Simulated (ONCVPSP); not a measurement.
# Building the ONCV potential for hydrogen (PBE, scalar-relativistic).

Input for ONCVPSP 4.0.1:

```
# ATOM AND REFERENCE CONFIGURATION
# atsym  z   nc   nv     iexc    psfile
  H 1.00    0    1        4      upf
#
#   n    l    f
    1    0    1.00
#
# PSEUDOPOTENTIAL AND OPTIMIZATION
# lmax
    0
#
#   l,   rc,      ep,       ncon, nbas, qcut
    0    1.15    0.00    3    6    7.00
#
# LOCAL POTENTIAL
# lloc, lpopt,  rc(5),   dvloc0
    0    5    1.15    0.00
#
# VANDERBILT-KLEINMAN-BYLANDER PROJECTORs
# l, nproj, debl
    0    0    2.20
#
# MODEL CORE CHARGE
# icmod, fcfact, rcfact
    0    0.00    0.00
#
# LOG DERIVATIVE ANALYSIS
# epsh1, epsh2, depsh
   -2.00    5.00    0.02
#
# OUTPUT GRID
# rlmax, drl
    6.00    0.01
#
# TEST CONFIGURATIONS
# ncnf
    1
# nvcnf
#   n    l    f
    1
    1    0    0.50
#
```

Command:

```bash
oncvpsp.x < H.dat > H.out
```

Resulting log (shortened: citation, most of the input echo, consistency checks and plot data are left out):

```
ONCVPSP  (Optimized Norm-Conservinng Vanderbilt PSeudopotential)
scalar-relativistic version 4.0.1

#   n    l    f        energy (Ha)
    1    0    1.00    -2.3860194E-01

Reference configufation results
  iterations    22
  all-electron total energy (Ha)   -4.58934602D-01

Begin loop to  construct optimized pseudo wave functions
and semi-local pseudopoentials for all angular momenta

Calculating optimized projector #   1

 for l=   0

    Fraction of norm inside rc  0.368227
    Optimizing pswf for qcut=   6.99 a_B^-1,  ecut=  24.42 Ha
    Residual kinetic energy error=  2.11D-05 Ha

    Energy error per electron        Cutoff
         Ha          eV             Ha
         0.01000     0.27211        7.76
         0.00100     0.02721       14.62
         0.00010     0.00272       20.47
         0.00001     0.00027       36.72

Construct Vanderbilt / Kleinmman-Bylander projectors

Pseudoatom total energy   -0.458412

Diagnostic tests using Vanderbilt-Kleinman-Bylander pseudopotentials
  1 or more projectors used as specified by nproj input data

   l    rcore       rmatch      e in        delta e   norm test  slope test

   0   1.1507464   1.1856856  -0.2386019  -0.0000064   0.9999928   0.9999134

 Testing for bound ghosts
   n   l    E NL Schr. Eq   E Basis Diag.   E Cutoff

 Testing for highly-localized positive-energy ghosts
       l    <radius>/rc     E Basis Diag.   E Cutoff

Test configuration 0

   n   l     f        eae           eps        diff
   1   0  1.0000   -0.23860194   -0.23860839   -6.45D-06

    Total energies and differences
      AE_ref= -4.58934602D-01  AE_tst= -4.58934602D-01  dif=  0.00D+00
      PS_ref= -4.58411839D-01  PS_tst= -4.58411839D-01  dif=  1.08D-14
      PSP excitation error= -1.08D-14

Test configuration 1

   n   l     f        eae           eps        diff
   1   0  0.5000   -0.46601318   -0.46567631    3.37D-04

    Total energies and differences
      AE_ref= -4.58934602D-01  AE_tst= -2.83946893D-01  dif=  1.75D-01
      PS_ref= -4.58411839D-01  PS_tst= -2.83477424D-01  dif=  1.75D-01
      PSP excitation error=  5.33D-05
```

The run took about 0.46 s on one core of a shared server CPU.
